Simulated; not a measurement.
A set of 12 reactions (ligand exchange), with CCSD(T)/CBS values in kJ/mol:

```tsv
reaction	ΔE
`CB[CH](F)[AlH2]` + `BBO` → `BB[O][AlH2]` + `CBCF`	-132.2
`O[Si@H](F)C[Si@H](O)F` + `CN[SiH2]O` → `CN([SiH2]O)[SiH](O)F` + `C[SiH](O)F`	-51.8
`FBC1(F)C=N1` + CH₃OH → `COBF` + `FC1C=N1`	-139.4
`OC(F)(F)N[SiH3]` + `N#CO` → `N#CO[SiH3]` + `NC(O)(F)F`	-44.5
`[SiH3][Ge]([Cl])([Cl])[Cl]` + HCl → `[Cl][Ge]([Cl])([Cl])[Cl]` + SiH₄	-31.5
`C/C=[C](\N)[AlH2]` + `BN` → `B[NH][AlH2]` + `C/C=C/N`	-71.0
`C[SiH2]B(F)F` + H–F → `FB(F)F` + `C[SiH3]`	-157.3
`C[SiH]1CO1` + `[AsH3]` → `[AsH2][SiH]1CO1` + CH₄	-31.4
`C=NC[SiH2]C` + HCl → `C[SiH2]Cl` + `C=NC`	-107.2
`C=CC[SiH3]` + `CC[Si]O` → `CC[Si]O[SiH3]` + `C=CC`	-98.8
`[SiH3][O][In]([Cl])[Cl]` + H₂Se → `[Cl][In]([Cl])[SeH]` + `O[SiH3]`	-74.5
`CB[SiH](C)F` + CH₃NH₂ → `CBNC` + `C[SiH2]F`	-179.1
```

Gas-phase electronic energies from the program, PBE0-D4/def2-TZVP geometries. CBS: MP2 limit from def2 TZ/QZ plus the TZ coupled-cluster correction, frozen cores. This one scheme is used for every species. Double bonds are as drawn, so ΔE can hold a change between cis and trans. Functionals use def2-TZVPP. B3LYP here is the variant with VWN-RPA as its local correlation; programs differ in this. def2 core potentials past Kr. For As, Ge, In, Se outer-core shells are correlated without core-valence functions, which leaves a few kJ/mol of doubt a bond. Scalar relativity is left out up to krypton. One conformer a species, not always the lowest.

**Question.** Give the mean, mean absolute and largest difference (level minus CCSD(T)/CBS, kJ/mol) for: PBE-D4, r2SCAN-D4, PBE0-D4, B3LYP-D4, ωB97X-V, PBE, r2SCAN, PBE0, B3LYP, MP2/def2-TZVPP, SCS-MP2/def2-TZVPP, CCSD(T)/def2-TZVPP, HF/def2-QZVPP, CCSD/CBS(def2). (Estimate.)

**Answer.** The calculation gave: 
| level | mean | mean absolute | largest |
| --- | --- | --- | --- |
| PBE-D4 | 7.9 | 10.7 | 29.0 |
| r2SCAN-D4 | 0.1 | 3.4 | 8.9 |
| PBE0-D4 | 3.6 | 6.2 | 16.2 |
| B3LYP-D4 | -2.0 | 2.8 | -10.9 |
| ωB97X-V | 0.0 | 2.8 | -6.2 |
| PBE | 6.5 | 9.1 | 24.3 |
| r2SCAN | -0.4 | 3.6 | -9.1 |
| PBE0 | 2.3 | 5.2 | -13.0 |
| B3LYP | -4.2 | 5.3 | -18.6 |
| MP2/def2-TZVPP | -3.2 | 3.4 | -10.0 |
| SCS-MP2/def2-TZVPP | -5.1 | 5.8 | -13.3 |
| CCSD(T)/def2-TZVPP | -0.8 | 2.2 | -6.2 |
| HF/def2-QZVPP | -17.8 | 20.0 | -70.5 |
| CCSD/CBS(def2) | -2.2 | 2.8 | -11.8 |

The largest T1 diagnostic in the set is 0.014, for `N#CO` (customary mark 0.02).

CCSD(T)/CBS is a level of theory with its own doubt, and the functionals carry their triple-zeta basis error, so these figures describe this set and don't rank the functionals.

Wall times of runs on species here (2 to 15 atoms): PBE-D4/def2-TZVPP single point (47 runs), 0.2 to 8 s each on 2 to 4 threads, plus one NVIDIA H100 GPU for 2 of the runs; r2SCAN-D4/def2-TZVPP single point (47 runs), 0.5 to 7 s each on 2 to 4 threads, plus one NVIDIA H100 GPU for 2 of the runs; MP2/def2-QZVPP single point (36 runs), 4.3 to 33 s each on 2 to 4 threads, plus one NVIDIA H100 GPU for 2 of the runs; PBE0-D4/def2-TZVP vibrational analysis (40 runs), 1.2 s to 3.2 min each on 2 to 4 threads. They ran on various AMD EPYC, Arm Neoverse and Intel Xeon processors (where recorded). Some hosts and some GPUs were shared, so the times are rough. The program was a development build.
